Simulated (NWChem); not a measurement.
System: AlNH4F2; SMILES of its parts N.[F][AlH][F]

Here is an NWChem input.

```
start job
memory heap 200 mb stack 900 mb global 1100 mb
geometry units angstroms noautosym nocenter noautoz
  Al    -0.295693    -0.003640     0.446436
  H     -0.342564     0.305352     1.998514
  F     -0.808384     1.193171    -0.618164
  F     -0.607471    -1.576613    -0.060660
  N      1.665126     0.028617    -0.099985
  H      1.896579    -0.881158    -0.504022
  H      2.331360     0.226809     0.647126
  H      1.779566     0.736004    -0.828690
end
basis spherical
  * library 6-31g*
end
dft
  xc hfexch
  iterations 150
end
property
  shielding 6 1 2 3 5 6 7
  efieldgrad
end
task dft property
```

Excerpt of the output:

```
             Northwest Computational Chemistry Package (NWChem) 7.3.0
             --------------------------------------------------------

                             Geometry "geometry" -> ""
                             -------------------------

 Output coordinates in angstroms (scale by  1.889725989 to convert to a.u.)

  No.       Tag          Charge          X              Y              Z
 ---- ---------------- ---------- -------------- -------------- --------------
    1 Al                  13.0000    -0.29569300    -0.00364000     0.44643600
    2 H                    1.0000    -0.34256400     0.30535200     1.99851400
    3 F                    9.0000    -0.80838400     1.19317100    -0.61816400
    4 F                    9.0000    -0.60747100    -1.57661300    -0.06066000
    5 N                    7.0000     1.66512600     0.02861700    -0.09998500
    6 H                    1.0000     1.89657900    -0.88115800    -0.50402200
    7 H                    1.0000     2.33136000     0.22680900     0.64712600
    8 H                    1.0000     1.77956600     0.73600400    -0.82869000

 Effective nuclear repulsion energy (a.u.)     174.8184969985

  xc_inp: hfexch multiplicative factor not found.
                              NWChem Property Module
                              ----------------------

  itol2e modified to match energy
  convergence criterion.

                                 NWChem DFT Module
                                 -----------------

 Summary of "ao basis" -> "ao basis" (spherical)
 ------------------------------------------------------------------------------
       Tag                 Description            Shells   Functions and Types
 ---------------- ------------------------------  ------  ---------------------
 Al                          6-31g*                  8       18   4s3p1d
 H                           6-31g*                  2        2   2s
 F                           6-31g*                  6       14   3s2p1d
 N                           6-31g*                  6       14   3s2p1d

  itol2e modified to match energy
  convergence criterion.

            General Information
            -------------------
          SCF calculation type: DFT
          Wavefunction type:  closed shell.
          No. of atoms     :     8
          No. of electrons :    42
           Alpha electrons :    21
            Beta electrons :    21
          Charge           :     0
          Spin multiplicity:     1
          Use of symmetry is: off; symmetry adaption is: off
          Maximum number of iterations: 150
          AO basis - number of functions:    68
                     number of shells:    34
          Convergence on energy requested:  1.00D-07
          Convergence on density requested:  1.00D-05
          Convergence on gradient requested:  5.00D-04

              XC Information
              --------------
                     Hartree-Fock (Exact) Exchange  1.000

      Superposition of Atomic Density Guess
      -------------------------------------

 Sum of atomic energies:        -496.88998315

      Non-variational initial energy
      ------------------------------

 Total energy =    -497.633016
 1-e energy   =   -1038.124404
 2-e energy   =     365.672892
 HOMO         =      -0.401832
 LUMO         =       0.038541

   convergence    iter        energy       DeltaE   RMS-Dens  Diis-err
 ---------------- ----- ----------------- --------- --------- ---------
 d= 0,ls=0.0,diis     1   -497.6485090970 -6.72D+02  1.02D-02  8.89D-01
 d= 0,ls=0.0,diis     2   -497.7219904864 -7.35D-02  3.21D-03  3.18D-01
 d= 0,ls=0.0,diis     3   -497.7460239819 -2.40D-02  8.03D-04  2.91D-03
 d= 0,ls=0.0,diis     4   -497.7466633789 -6.39D-04  1.31D-04  7.09D-05
 d= 0,ls=0.0,diis     5   -497.7466797967 -1.64D-05  3.85D-05  1.01D-05
  Resetting Diis
 d= 0,ls=0.0,diis     6   -497.7466813804 -1.58D-06  1.47D-05  7.11D-07
 d= 0,ls=0.0,diis     7   -497.7466815652 -1.85D-07  2.32D-06  2.69D-08
 d= 0,ls=0.0,diis     8   -497.7466815727 -7.56D-09  1.29D-06  4.46D-09

         Total DFT energy =     -497.746681572735
      One electron energy =    -1042.643542977027
           Coulomb energy =      416.656230797936
    Exchange-Corr. energy =      -46.577866392133
 Nuclear repulsion energy =      174.818496998489

 Numeric. integr. density =        0.000000000000

                       DFT Final Molecular Orbital Analysis
                       ------------------------------------

 Vector   19  Occ=2.000000D+00  E=-5.605152D-01
              MO Center= -6.9D-01, -1.8D-01, -3.1D-01, r^2= 2.5D+00
   Bfn.  Coefficient  Atom+Function         Bfn.  Coefficient  Atom+Function
  ----- ------------  ---------------      ----- ------------  ---------------
    24      0.383037  3 F  py                39     -0.330774  4 F  pz
    28      0.288794  3 F  py                43     -0.258078  4 F  pz
    38      0.252537  4 F  py                25      0.202839  3 F  pz
    42      0.185818  4 F  py                37     -0.182403  4 F  px
    29      0.162541  3 F  pz                41     -0.143555  4 F  px

 Vector   20  Occ=2.000000D+00  E=-5.557380D-01
              MO Center=  1.3D-01, -1.0D-01, -1.8D-01, r^2= 3.1D+00
   Bfn.  Coefficient  Atom+Function         Bfn.  Coefficient  Atom+Function
  ----- ------------  ---------------      ----- ------------  ---------------
    23      0.351627  3 F  px                37      0.342559  4 F  px
    51      0.338556  5 N  px                55      0.277994  5 N  px
    27      0.267785  3 F  px                41      0.261745  4 F  px
    54     -0.163814  5 N  s                 38      0.096003  4 F  py
    53     -0.092645  5 N  pz                57     -0.080841  5 N  pz

 Vector   21  Occ=2.000000D+00  E=-4.354409D-01
              MO Center= -2.8D-01,  2.2D-01,  1.6D+00, r^2= 1.7D+00
   Bfn.  Coefficient  Atom+Function         Bfn.  Coefficient  Atom+Function
  ----- ------------  ---------------      ----- ------------  ---------------
    20      0.411219  2 H  s                 19      0.295251  2 H  s
     9      0.263716  1 Al pz                 6      0.167287  1 Al s
    25     -0.127371  3 F  pz                10      0.118571  1 Al s
     5     -0.117641  1 Al pz                39     -0.114098  4 F  pz
    51      0.112510  5 N  px                 2     -0.102385  1 Al s

 Vector   22  Occ=0.000000D+00  E= 1.281979D-01
              MO Center=  1.1D+00,  7.0D-02,  3.0D-01, r^2= 6.0D+00
   Bfn.  Coefficient  Atom+Function         Bfn.  Coefficient  Atom+Function
  ----- ------------  ---------------      ----- ------------  ---------------
    54      1.198572  5 N  s                 11     -0.866054  1 Al px
    10     -0.668483  1 Al s                 66     -0.450605  7 H  s
    64     -0.307646  6 H  s                 68     -0.307645  8 H  s
     6      0.246697  1 Al s                 20      0.166462  2 H  s
    50      0.129317  5 N  s                 41      0.113578  4 F  px

 Vector   23  Occ=0.000000D+00  E= 1.604890D-01
              MO Center= -1.2D+00, -1.5D-01,  1.3D-02, r^2= 5.5D+00
   Bfn.  Coefficient  Atom+Function         Bfn.  Coefficient  Atom+Function
  ----- ------------  ---------------      ----- ------------  ---------------
    10      0.900005  1 Al s                 11     -0.761177  1 Al px
    54     -0.611035  5 N  s                 64      0.388437  6 H  s
    68      0.388469  8 H  s                 66      0.328244  7 H  s
    20     -0.286996  2 H  s                 13     -0.282485  1 Al pz
    26     -0.271839  3 F  s                 40     -0.271821  4 F  s

 Vector   24  Occ=0.000000D+00  E= 1.725344D-01
              MO Center= -2.9D-01,  5.3D-02,  7.3D-01, r^2= 7.1D+00
   Bfn.  Coefficient  Atom+Function         Bfn.  Coefficient  Atom+Function
  ----- ------------  ---------------      ----- ------------  ---------------
    12      1.213554  1 Al py                26     -0.293613  3 F  s
    40      0.293632  4 F  s                 13     -0.244266  1 Al pz
    28     -0.107731  3 F  py                 8     -0.098153  1 Al py
    15      0.090538  1 Al d -1              42     -0.088799  4 F  py
    11     -0.087965  1 Al px                52     -0.077570  5 N  py

     Multipole analysis of the density
     ---------------------------------

     L   x y z        total         alpha         beta         nuclear
     -   - - -        -----         -----         ----         -------
     0   0 0 0     -0.000000    -21.000000    -21.000000     42.000000

     1   1 0 0      2.415569      0.514143      0.514143      1.387284
     1   0 1 0      0.152599      2.826769      2.826769     -5.500939
     1   0 0 1     -0.112506     -0.346595     -0.346595      0.580684

     2   2 0 0    -14.079717    -82.146781    -82.146781    150.213844
     2   1 1 0      0.258083     -0.494392     -0.494392      1.246867
     2   1 0 1     -1.308162     -1.262928     -1.262928      1.217694
     2   0 2 0    -25.712953    -78.301620    -78.301620    130.890286
     2   0 1 1      0.450736      9.559002      9.559002    -18.667268
     2   0 0 2    -23.167024    -32.093559    -32.093559     41.020095

          -----------------------
          Electric field gradient
          -----------------------

 1 a.u. = 0.324123 10**(16) esu/cm**3  ( or statvolts/cm**2 ) = 0.97174 10**(22) v/m**2

 ------------------------------------------------------------
   Atom      X         Y         Z
 ------------------------------------------------------------
    1 Al  -0.55878  -0.00688   0.84364
 ------------------------------------------------------------

 Electric field gradient in molecular frame (a.u.)
         XX             YY             ZZ             XY             XZ             YZ
 ------------------------------------------------------------------------------------------
       -0.526910       0.142131       0.384779      -0.032765       0.075117       0.056075

 Principal components (a.u.) and orientation
 of principal axis w.r.t. absolute frame                      Asymmetry parameter eta
 --------------------------------------------------------------------------------------
       -0.535113       0.401891       0.133223                       0.502077

[...]

          -----------------------------------------
          Chemical Shielding Tensors (GIAO, in ppm)
          -----------------------------------------

                                NWChem CPHF Module
                                ------------------

  scftype          =     RHF
  nclosed          =       21
  nopen            =        0
  variables        =      987
  # of vectors     =        3
  tolerance        = 0.10D-03
  level shift      = 0.00D+00
  max iterations   =       50
  max subspace     =       30

 SCF residual:    3.7223570002764517E-005

Iterative solution of linear equations
  No. of variables      987
  No. of equations        3
  Maximum subspace       30
        Iterations       50
       Convergence  1.0D-04

   iter   nsub   residual    time
   ----  ------  --------  ---------
     1      3    1.07D+00       8.2
     2      6    9.97D-02       8.9
     3      9    9.13D-03       9.7
     4     12    2.20D-03      10.4
     5     15    2.64D-04      11.1
     6     18    4.52D-05      11.9

      Atom:    1  Al
        Diamagnetic
    792.4159     -0.1000      0.0166
     -0.1000    793.5239     -1.5407
      0.0166     -1.5407    786.1806

        Paramagnetic
   -277.6832     -2.1835      7.4946
     -2.1835   -225.1410      9.0258
      7.4946      9.0258   -184.6531

        Total Shielding Tensor
    514.7327     -2.2835      7.5112
     -2.2835    568.3828      7.4851
      7.5112      7.4851    601.5275

           isotropic =     561.5477
          anisotropy =      63.1854

          Principal Components and Axis System
                 1           2           3
              603.6713    567.0421    513.9297

      1         0.0773     -0.0709      0.9945
      2         0.2021      0.9779      0.0541
      3         0.9763     -0.1968     -0.0899

      Atom:    2  H
        Diamagnetic
     25.2822     -0.2032     -1.2679
     -0.2032     24.9864      2.1615
     -1.2679      2.1615     35.7620

        Paramagnetic
      0.0672      0.0203      0.2431
      0.0203      0.3552     -0.5334
      0.2431     -0.5334     -2.2764

        Total Shielding Tensor
     25.3495     -0.1830     -1.0248
     -0.1830     25.3416      1.6281
     -1.0248      1.6281     33.4856

           isotropic =      28.0589
          anisotropy =       8.7997

          Principal Components and Axis System
                 1           2           3
               33.9254     25.2241     25.0272

      1        -0.1205      0.9902     -0.0706
      2         0.1875      0.0925      0.9779
      3         0.9749      0.1046     -0.1968

      Atom:    3  F
        Diamagnetic
    466.9305     -6.2495      5.0030
     -6.2495    476.1612    -11.1610
      5.0030    -11.1610    471.2495

        Paramagnetic
   -108.1379     -4.8684     24.1915
     -4.8684    -81.4284    -28.9536
     24.1915    -28.9536    -77.1050

        Total Shielding Tensor
    358.7926    -11.1179     29.1945
    -11.1179    394.7329    -40.1146
     29.1945    -40.1146    394.1445

           isotropic =     382.5567
          anisotropy =      92.5272

          Principal Components and Axis System
                 1           2           3
              444.2415    364.1633    339.2652

      1         0.3219      0.5894      0.7409
      2        -0.6386      0.7129     -0.2897
      3         0.6990      0.3799     -0.6059

      Atom:    4  N
        Diamagnetic
    326.9057      0.3111      0.7026
      0.3111    324.5595     -0.1359
      0.7026     -0.1359    323.6373

        Paramagnetic
    -79.0656     -0.2374     -1.0947
     -0.2374    -78.8267      0.0821
     -1.0947      0.0821    -78.0196

        Total Shielding Tensor
    247.8401      0.0737     -0.3921
      0.0737    245.7328     -0.0538
     -0.3921     -0.0538    245.6177

           isotropic =     246.3969
          anisotropy =       2.2703

          Principal Components and Axis System
                 1           2           3
              247.9104    245.7385    245.5417

      1         0.9848     -0.0719      0.1578
      2         0.0375      0.9768      0.2109
      3        -0.1693     -0.2018      0.9647

      Atom:    5  H
        Diamagnetic
     25.9511     -5.0234     -3.0473
     -5.0234     36.8274      7.3694
     -3.0473      7.3694     23.5268

        Paramagnetic
      2.0408      2.1809      1.4250
      2.1809     -0.1018     -2.2292
      1.4250     -2.2292      3.0395

        Total Shielding Tensor
     27.9919     -2.8424     -1.6223
     -2.8424     36.7256      5.1402
     -1.6223      5.1402     26.5663

           isotropic =      30.4279
          anisotropy =      14.0119

          Principal Components and Axis System
                 1           2           3
               39.7692     27.1508     24.3638

      1        -0.2661      0.9542      0.1370
      2         0.8868      0.2980     -0.3533
      3         0.3779     -0.0275      0.9254

      Atom:    6  H
        Diamagnetic
     33.6258      2.9961     10.4386
      2.9961     21.9722      2.8265
     10.4386      2.8265     31.5054

        Paramagnetic
     -0.8088     -0.9767     -3.0166
     -0.9767      4.0996     -0.7330
     -3.0166     -0.7330      1.7532

        Total Shielding Tensor
     32.8170      2.0193      7.4220
      2.0193     26.0719      2.0935
      7.4220      2.0935     33.2587

           isotropic =      30.7158
          anisotropy =      15.4693

          Principal Components and Axis System
                 1           2           3
               41.0287     25.6134     25.5054

      1         0.6836      0.7263     -0.0722
      2         0.1909     -0.0825      0.9781
      3         0.7044     -0.6825     -0.1950
```

Level: Hartree-Fock/6-31G* (spherical d), GIAO. Structure relaxed at the PBE0/def2-SVP level. NWChem prints the field gradient with the sign opposite to the second derivative of the potential. The output numbers the shielded atoms by their place in the input's list. The printed shielding anisotropy is the first printed principal value minus the mean of the other two.
